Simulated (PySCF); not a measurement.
Telling isomers of C8H9F apart by NMR

Theory: coordinates at the GFN2-xTB level, NMR shieldings at PBE0/pcSseg-1/GIAO, in PySCF 2.14.0 with density-fitted response routines (one averaged value for each set of equivalent atoms, one computed conformer, no relativistic terms, no solvent).

Scale: ¹H (σ = 31.72 ppm) and ¹³C (σ = 186.93 ppm) against TMS (reference shieldings calculated alike). Splittings of carbon signals by F and P are missing where no couplings were computed. Where no couplings were computed, multiplicities follow the n + 1 count of equivalent neighbours, and m marks all less simple cases (inequivalent or close neighbours, rings, F or P nearby). Shifts are as computed. Against solution values, carbons near 30 ppm lie about +3 ppm off and those near 130 ppm about +5 ppm. Of 1211 compounds with measured shifts, 218 miss one by over three times the rms of a fit or turn the order of signals round; such compounds aren't used in these exercises.

(1) Tabulate the signals of `FCCc1ccccc1`, `C=CC(=C)C(=C)/C=C\F`, `C=CC(=C)C1=C[C@H](F)C1` and their relative energies.

(2) What is the quickest way to tell C=CC(=C)C(=C)/C=C\F from C=CC(=C)C1=C[C@H](F)C1?

(3) What is the quickest way to tell FCCc1ccccc1 from C=CC(=C)C(=C)/C=C\F?

(4) What is the quickest way to tell FCCc1ccccc1 from C=CC(=C)C1=C[C@H](F)C1?

## Answers

(1) 
```json
{"SMILES": "FCCc1ccccc1", "carbon types": "1×C 5×CH 2×CH2", "δC": "141.2, 134.9, 134.5, 132.3, 89.3, 42.8", "δH": "7.65 (m, 2H), 7.56 (m, 1H), 7.54 (m, 2H), 4.63 (m, 2H), 3.14 (m, 2H)", "E rel. (kcal/mol)": "0.0"}
{"SMILES": "C=CC(=C)C(=C)/C=C\\F", "carbon types": "2×C 3×CH 3×CH2", "δC": "158.5, 156.9, 149.4, 146.5, 125.9, 125.0, 124.6, 120.3", "δH": "6.80 (m, 1H), 6.64 (m, 1H), 5.72 (m, 1H), 5.65 (m, 1H), 5.63 (br s, 1H), 5.58 (m, 1H), 5.47 (m, 1H), 5.34 (m, 1H), 5.05 (br s, 1H)", "E rel. (kcal/mol)": "62.1"}
{"SMILES": "C=CC(=C)C1=C[C@H](F)C1", "carbon types": "2×C 3×CH 3×CH2", "δC": "153.9, 147.7, 143.6, 140.7, 126.1, 125.9, 86.3, 40.5", "δH": "6.75 (m, 1H), 6.50 (m, 1H), 5.93 (m, 1H), 5.68 (m, 1H), 5.58 (m, 1H), 5.57 (m, 1H), 5.49 (m, 1H), 2.88 (m, 1H), 2.85 (m, 1H)", "E rel. (kcal/mol)": "62.1"}
```

Energies are electronic energies at PBE0/pcSseg-1 on these geometries, without zero-point or thermal terms, each for the one conformer computed, which needn't be the lowest.

(2) Both give the same number of carbon signals, with the same numbers of each carbon type, so the positions decide. The first has an alkene CH at 120.3 ppm, the second an allylic sp3 CH2 at 40.5 ppm. Their most deshielded carbons lie at 158.5 and 153.9 ppm.

(3) Count the carbon signals: 6 against 8. The first has an sp3 CH2 on an aromatic ring at 42.8 ppm, the second a terminal =CH2 carbon at 125.9 ppm. Their most deshielded carbons lie at 141.2 and 158.5 ppm. In the proton spectra the most deshielded non-exchanging signals are 7.65 (m, 2H) and 6.80 (m, 1H).

(4) Count the carbon signals: 6 against 8. The first has an sp3 CH2 bonded to F at 89.3 ppm, the second an allylic sp3 CH bonded to F at 86.3 ppm. Their most deshielded carbons lie at 141.2 and 153.9 ppm. In the proton spectra the most deshielded non-exchanging signals are 7.65 (m, 2H) and 6.75 (m, 1H).

Timing: 3 timed runs behind this (PBE0/pcSseg-1 NMR shielding; inputs of 18 atoms) needed 31 s to 1.8 min of wall time each, on one thread of Intel Xeon at 2.5 GHz (where recorded). Some hosts were shared with other jobs.
